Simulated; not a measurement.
Problem. These are the eigenvalues of the occupied orbitals of an atom or ion with whole-number occupations (hartree). Calculated with a radial shooting solver on a logarithmic mesh with Libxc functionals: scalar-relativistic Kohn-Sham, exchange-only r2SCAN, spin-polarised, spherical densities, finite nucleus; meta-GGA in the generalised Kohn-Sham scheme; Fermi nuclear charge, rms radius of each element as measured or else 0.836 A^(1/3) + 0.57 fm.

orbital  eigenvalue
1s down   -4043.807
1s up     -4043.807
2s up     -751.2164
2s down   -751.2148
2p up     -628.9371
2p down   -628.9359
3s up     -188.8113
3s down   -188.8110
3p up     -154.5315
3p down   -154.5312
3d up     -123.6203
3d down   -123.6194
4s up     -47.78844
4s down   -47.78751
4p up     -36.53071
4p down   -36.52998
4d up     -24.76323
4d down   -24.76224
4f up     -12.18492
4f down   -12.18370
5s up     -10.54826
5s down   -10.54379
5p up      -7.12555
5p down    -7.12144
5d up      -3.37619
5d down    -3.37292
6s up      -1.70058
6s down    -1.68732
6p up      -0.87552
6p down    -0.83807
7s up      -0.15757
7s down    -0.11341
6d up      -0.10650

Which element is it, and in what charge state? The configuration may be excited. Open shells, if any, are filled with parallel spins first.

Solution. Z = 90, thorium, charge 0: Th in [Rn] 6d2 7s2. The list shows which subshells hold electrons but not how many an open one holds; the 1s level, -4043.8 hartree, gives Z - s = 89.9 by -(Z - s)^2/2, which with screening and relativity narrows Z to a few neighbours, and the depths of the outer levels then fix element, charge and occupations together.

Cost: the run behind this took 0.3 s of wall time on one thread (processor not recorded).
